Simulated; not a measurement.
Candidate structures and what became of them. GeF2. Multiplicity 1 throughout.

Calculation: PBE/def2-TZVP, restricted as run.

|  | start | first stationary point | final structure | point group | ΔE (kcal/mol) |
|---|---|---|---|---|---|
| A | bent 150 | minimum | same bonds, bent, 98° | C2v | 0.0 |
| B | linear | saddle of order 2 (D∞h; linear; against the end: F–Ge 1.86 against 1.77 Å; sorted bond angles differing by up to 82°) | same bonds, bent, 98° | C2v | 0.0 |
| C | bent 120 | minimum | same bonds, bent, 98° | C2v | 0.0 |
| D | bent 90 | minimum | same bonds, bent, 98° | C2v | 0.0 |

A symmetric start tends to keep its symmetry and may stop on a saddle point; such points were followed down their imaginary modes. ΔE is the electronic energy of the final structure above the lowest one found. Bonds are judged by distance (1.2 times the sum of covalent radii, 1.32 for bridging hydrogen, 1.5 where pieces are held stiffly; atoms across a flat four-ring of two O, N, S or halogen bridges, and doubly bridged s-block atoms, are not joined). These are local relaxations, not a global search.
